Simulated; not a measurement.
Molecule: TiO, charge 0, multiplicity 3. 
Coordinates optimised at B3LYP-D3(BJ)/def2-TZVP:
```
Ti
O 1 1.6124
```
Charge 0, spin multiplicity 3.

Property: vertical singlet-triplet gap (E(singlet) - E(triplet); the singlet is one closed-shell determinant, which may describe it poorly; each state is the SCF solution reached for its spin; for the singlet the Hartree-Fock reference is unstable and T1 is 0.048; for the triplet T1 is 0.046), in kcal/mol. Conventions: valence correlation only, UHF/UKS for unpaired electrons, spin-orbit terms neglected. Frozen are the shells of the preceding noble gas and the d and f shells that filled before the atom's block. Non-relativistic. Basis-set limits of correlation are two-point, X^-3; Hartree-Fock from the larger set. The bracket is a focal-point correction in the basis named.

| level | program | vertical singlet-triplet gap (kcal/mol) |
|---|---|---|
| SVWN5/def2-TZVPD | unnamed code | 19.5 |
| r2SCAN/def2-TZVPD | unnamed code | ? |
| PBE0/def2-TZVPD | unnamed code | ? |
| wB97X-V/def2-TZVPD | unnamed code | ? |
| MP2/def2-TZVPPD | unnamed code | 17.2 |
| MP2/def2-QZVPPD | unnamed code | 17.1 |
| SCS-MP2/def2-TZVPPD | unnamed code | ? |
| SCS-MP2/def2-QZVPPD | unnamed code | 13.1 |
| CCSD/def2-QZVPPD | unnamed code | 25.3 |
| CCSD/CBS(def2-TZVPPD,def2-QZVPPD) | unnamed code | 25.5 |
| CCSD(T)/def2-SVPD | unnamed code | 19.7 |
| CCSD(T)/def2-TZVPPD | unnamed code | 17.9 |
| CCSD(T)/def2-QZVPPD | unnamed code | 18.4 |
| RI-MP2/CBS(def2-TZVPPD,def2-QZVPPD)+[CCSD(T)-MP2]/def2-TZVPPD | unnamed code | ? |
| CCSD(T)/CBS(def2-TZVPPD,def2-QZVPPD) | unnamed code | 18.5 |

Some entries are withheld; supply them.


- r2SCAN/def2-TZVPD, vertical singlet-triplet gap (kcal/mol): 28.7
- PBE0/def2-TZVPD, vertical singlet-triplet gap (kcal/mol): 28.8
- wB97X-V/def2-TZVPD, vertical singlet-triplet gap (kcal/mol): 23.7
- SCS-MP2/def2-TZVPPD, vertical singlet-triplet gap (kcal/mol): 13.4
- RI-MP2/CBS(def2-TZVPPD,def2-QZVPPD)+[CCSD(T)-MP2]/def2-TZVPPD, vertical singlet-triplet gap (kcal/mol): 17.4
